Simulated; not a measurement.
C2H6O2, triplet, at the geometry of the source list (a higher spin typed on purpose: for a closed-shell molecule this is an excited state). Base run: PBE0/6-311G** in the program.

Geometry (Å):
```xyz
10

O      1.3026    -0.6877     0.1637
C      0.5477     0.4868    -0.0730
C     -0.8932     0.0509    -0.3401
O     -1.4448    -0.6133     0.7647
H      2.2143    -0.4481     0.3494
H      0.5752     1.1441     0.8061
H      0.9350     1.0338    -0.9426
H     -1.5196     0.9254    -0.5255
H     -0.9058    -0.5978    -1.2274
H     -0.8114    -1.2942     1.0245
```
Charge 0, spin multiplicity 3.
Orbitals are unrestricted.
All else is at the program's defaults.
Base energy -229.80318 Eh.

Variants of this job, named by their change:

| change | ΔE vs base (kcal/mol) |
|---|---|
| base | 0.000 |
| point_charge = charge:1.0 position_ang:-5.2615, -0.3584, -0.3613 | -3.50 |
| lower_state_search = off | 0.000 |
| final_grid = 4, 8, 17 | -0.151 |
| final_grid = 10, 20, 41 | 0.000 |
| nuclear_model = gaussian | 0.020 |
| point_charge = charge:0.5 position_ang:-4.9088, -1.6782, 1.0146 | -2.84 |
| lower_state_search = full | 0.000 |
| forces = on | 0.000 |
| lower_state_search = light | 0.000 |
| accuracy = high | 0.001 |
